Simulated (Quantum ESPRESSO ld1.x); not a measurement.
Values are calculated unless marked as measured or tabulated.
The lawrencium ion Lr22+, configuration [Hg] 5f1. Code: ld1.x of Quantum ESPRESSO 7.5. Model: Dirac Kohn-Sham, PW91, spin-unpolarised, spherical densities, point nucleus; open shells fill j = l - 1/2 first.

Normalised radial functions P(r) = r R(r) (large component), r in bohr:

| r | 5p1/2 | 6s1/2 |
|---|---|---|
| 0.0005582 | 0.0366 | 0.0984 |
| 0.0007386 | 0.0452 | 0.1153 |
| 0.0009695 | 0.0557 | 0.1335 |
| 0.001283 | 0.0696 | 0.1534 |
| 0.001684 | 0.0870 | 0.1728 |
| 0.002228 | 0.1104 | 0.1912 |
| 0.002924 | 0.1399 | 0.2047 |
| 0.003869 | 0.1794 | 0.2097 |
| 0.005079 | 0.2283 | 0.2004 |
| 0.00672 | 0.2906 | 0.1692 |
| 0.00882 | 0.3612 | 0.1114 |
| 0.01167 | 0.4369 | 0.0199 |
| 0.01532 | 0.4968 | -0.0947 |
| 0.02027 | 0.5128 | -0.2168 |
| 0.0266 | 0.4406 | -0.2965 |
| 0.0352 | 0.2311 | -0.2774 |
| 0.0462 | -0.1082 | -0.1161 |
| 0.06113 | -0.5017 | 0.1661 |
| 0.08024 | -0.7068 | 0.3974 |
| 0.1062 | -0.4695 | 0.3491 |
| 0.1394 | 0.2174 | -0.0600 |
| 0.1844 | 0.9072 | -0.5234 |
| 0.242 | 0.8320 | -0.4487 |
| 0.3202 | -0.2052 | 0.2722 |
| 0.4203 | -1.3423 | 0.8073 |
| 0.5561 | -1.6307 | 0.3171 |
| 0.73 | -1.0488 | -0.7901 |
| 0.9659 | -0.3682 | -1.3018 |
| 1.268 | -0.0691 | -0.8530 |
| 1.677 | -0.0053 | -0.2582 |
| 2.202 | -0.0002 | -0.0338 |
| 2.913 | 0.0000 | -0.0014 |

5p1/2: eigenvalue -919.65 eV, 3 radial nodes at r = 0.0427, 0.129, 0.306 bohr, <r> = 0.536 bohr, 90 % of the charge inside 0.757 bohr. 6s1/2: eigenvalue -499.26 eV, 5 radial nodes at r = 0.0123, 0.0523, 0.135, 0.292, 0.603 bohr, <r> = 0.953 bohr, 90 % of the charge inside 1.32 bohr.

The run behind this took 2.3 s of wall time on one thread (processor not recorded).
